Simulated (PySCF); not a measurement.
Compound: [Ti(CH3)2Cl2], C2H6Cl2Ti (singlet state).
Bonds: C1–Ti2, Ti2–C3, Ti2–Cl4, Ti2–Cl5. Hydrogens: H6, H7, H8 on C1; H9, H10, H11 on C3.

Level of theory: PBE0-D3(BJ)/def2-TZVP geometry optimisation, gas phase (PySCF 2.14.0).

**Question.** How far are the bound atoms from Ti2?

**Answer.** 4 atoms: C3 2.034 Å, C1 2.035 Å, Cl5 2.194 Å, Cl4 2.194 Å. The nearest atom not counted as bound is H7, at 2.61 Å (others tie with it).

**Question.** List the angles at Ti2.

**Answer.** 
```tsv
angle	degrees	distance of the outer atoms (Å)
Cl4–Ti2–Cl5	118.4	3.77
C1–Ti2–Cl4	108.4	3.43
C3–Ti2–Cl5	108.4	3.43
C1–Ti2–Cl5	108.4	3.43
C3–Ti2–Cl4	108.3	3.43
C1–Ti2–C3	103.9	3.21
```

**Question.** What is the shape at Ti2?

**Answer.** Distorted tetrahedral: angles from 103.9° to 118.4°; τ4 = (360° − α − β)/141° = 0.94 with α and β the two widest (0 for a square, 1 for a tetrahedron).

**Question.** What are the other bond lengths?

**Answer.** C1–H6 and 5 like bonds 1.094 Å.

**Question.** What are the rotational constants (commonest isotopes, rigid rotor)?

**Answer.** A = 2353, B = 1504, C = 1323 MHz: an asymmetric top.

Point group: C2v (tolerance 0.08 Å). Charge 0, singlet. Isolated species at its PBE0-D3(BJ)/def2-TZVP geometry, gas phase. Not checked by PBE0-D3(BJ)/def2-TZVP frequencies.

The run took 95 s wall on one thread, AMD EPYC 9R45 (x86_64), shared host with 96 logical CPUs at a one-minute load of 39, and the process peaked at 1.1 GiB of memory. This is the geometry optimisation.
